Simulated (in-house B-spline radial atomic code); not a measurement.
Configurations of Cf⁺, with energies counted from [Rn] (5f5/2)6 (5f7/2)4 7s1. Method: Dirac-Hartree-Fock, average of each configuration as written, Fermi nucleus of rms radius 5.84348 fm. Calculated with an all-electron radial atomic-structure program (B-spline basis). Energies include first-order Breit, QED and recoil terms.

Occupations are held fixed; configurations that lie above the ionisation limit could autoionise.

```tsv
configuration	E - E(ref) (eV)	highest orbital	its <r> (bohr)
[Rn] (5f5/2)5 (5f7/2)5 (8d5/2)1	10.923	8d5/2	14.9
[Rn] (5f5/2)4 (5f7/2)5 7s1 (9p3/2)1	14.524	9p3/2	16.24
[Rn] (5f5/2)2 (5f7/2)8 (9d5/2)1	14.746	9d5/2	22.58
[Xe] 4f14 5d10 (5f5/2)5 (5f7/2)5 6s2 (6p1/2)1 (6p3/2)4 7s1 (9g9/2)1	47.427	9g9/2	55.66
[Xe] 4f14 (5d3/2)4 (5d5/2)5 (5f5/2)4 (5f7/2)6 6s2 6p6 7s1 (7p3/2)1	136	7p3/2	4.862
[Xe] 4f14 (5d3/2)4 (5d5/2)5 (5f5/2)6 (5f7/2)4 6s2 6p6 7s1 (10f5/2)1	137.28	10f5/2	44.5
[Xe] 4f14 (5d3/2)4 (5d5/2)5 (5f5/2)5 (5f7/2)5 6s2 6p6 7s1 (8g7/2)1	140.63	8g7/2	42.93
```

Problem. Order these further configurations by energy, lowest first.
A. [Xe] 4f14 5d10 (5f5/2)2 (5f7/2)8 6s2 (6p1/2)2 (6p3/2)3 7s1 (11f7/2)1
B. [Xe] 4f14 (5d3/2)3 (5d5/2)6 (5f5/2)6 (5f7/2)4 6s2 6p6 7s1 (9g7/2)1
C. [Rn] (5f5/2)3 (5f7/2)7 7s1
D. [Rn] (5f5/2)6 (5f7/2)3 7s1 (8d5/2)1
E. [Rn] (5f5/2)3 (5f7/2)6 (5g9/2)1 7s1

Solution. C (4.8055 eV), D (9.829 eV), E (16.154 eV), A (37.033 eV), B (154.04 eV).

Problem. How far above the reference does [Xe] 4f14 5d10 (5f5/2)6 (5f7/2)4 6s2 (6p1/2)2 (6p3/2)3 7s1 (7d3/2)1 lie?

Solution. 27.399 eV; its least bound orbital is 7d3/2 with <r> = 7.867 bohr.

Problem. How far above the reference does [Rn] (5f5/2)4 (5f7/2)6 7s1 lie?

Solution. 3.7986 eV; its least bound orbital is 7s1/2 with <r> = 3.797 bohr.

Time and hardware: 15 timed runs behind this needed 2.1 to 11 s of wall time each (median 4.5 s), on one thread (processor not recorded).
